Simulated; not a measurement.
`CCBO[SiH3]` + `BO` → `CCBBO` + silanol  (formal exchange of groups at a B–O bond)

Computed with an electronic-structure code on PBE0-D4/def2-TZVP structures; ΔE is electronic, products minus reactants. CBS: MP2 limit from def2 TZ/QZ plus the TZ coupled-cluster correction, frozen cores. This one scheme is used for every species. DFT in def2-TZVPP. B3LYP here is the variant with VWN-RPA as its local correlation; programs differ in this. Each species was taken in one conformer, which may not be the lowest.

**Question.** Is it downhill or uphill in electronic energy at CCSD(T)/CBS, and by how much? (An estimate is asked.)

**Answer.** Computed: Uphill: ΔE = +171.2 kJ/mol.

**Question.** What do these levels give: PBE-D4, r2SCAN-D4, B3LYP-D4, ωB97X-V, B2PLYP, MP2/def2-TZVPP? (Best estimate.)

**Answer.** Computed: PBE-D4 157.8, r2SCAN-D4 167.0, B3LYP-D4 172.8, ωB97X-V 168.7, B2PLYP 175.8, MP2/def2-TZVPP 178.0 kJ/mol.

Largest T1 diagnostic among the species: 0.014.

In def2-TZVPP, CCSD(T) changes the Hartree–Fock value by −12.3 kJ/mol (the triples alone add −0.3 kJ/mol) and MP2 changes it by −7.9 kJ/mol. From PBE to PBE0 (25 % exact exchange), in def2-TZVPP and without D4, ΔE moves by +4.7 kJ/mol.

Wall times of runs on species here (5 to 14 atoms): PBE-D4/def2-TZVPP single point (4 runs), 0.75 to 3.2 s each; CCSD(T)/def2-TZVPP single point (4 runs), 2.5 s to 5.4 min each. They ran on 2 to 4 threads of Arm Neoverse V1 (where recorded). Some hosts were shared, so the times are rough. The program was a development build.
